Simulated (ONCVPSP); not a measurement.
How hard is this B ONCV potential?

- Element: boron (B)
- Generator: ONCVPSP 4.0.1
- Type: optimised norm-conserving Vanderbilt (ONCV)
- Functional: PBE
- Relativity: scalar-relativistic
- Frozen core: [He]
- Valence charge: 3
- Reference configuration: 2s1.5 2p1.5
- Partial waves: 2s: rc 1.70 bohr, ncon 4, nbas 8, qcut 2.9 1/bohr, 2 projectors, debl 1 Ha; 2p: rc 2.25 bohr, ncon 4, nbas 7, qcut 5.2 1/bohr, 2 projectors, debl 3.2 Ha; d scattering state at 0.06 Ha: rc 1.80 bohr, ncon 4, nbas 8, qcut 6.4 1/bohr, 3 projectors, debl 2 Ha
- Local potential: polynomial inside 1.05 bohr (lpopt 5, dvloc0 0 Ha)
- Core correction: Teter function, fcfact 4.25, rcfact 1.05

Q: For each optimised wave give the share of its norm inside rc, the residual kinetic energy above qcut (Ha) and the cutoffs (Ha) for errors of 10, 1, 0.1 and 0.01 mHa per electron.

A:

```tsv
wave	norm inside rc	residual KE	10 mHa	1 mHa	0.1 mHa	0.01 mHa
2s	0.451	6.1e-03	1.9	26.9	56.9	66.3
s projector 2	0.198	1.1e-02	4.3	12.2	36.1	78.7
2p	0.581	1.1e-05	6.5	9.4	11.6	14.6
p projector 2	0.200	2.2e-03	11.3	15.7	36.6	42.9
d projector 1	0.001	2.0e-09	0.2	0.7	2.2	5.3
d projector 2	0.277	1.4e-05	7.7	13.4	17.2	21.1
d projector 3	0.164	2.1e-04	11.3	18.1	21.4	33.2
```

The occupied waves need 27 Ha and 57 Ha for 1 and 0.1 mHa. Rows with under 1 % of the norm inside rc give no meaningful cutoff.

The ONCVPSP run behind this took 3.9 s on one thread (processor not recorded).
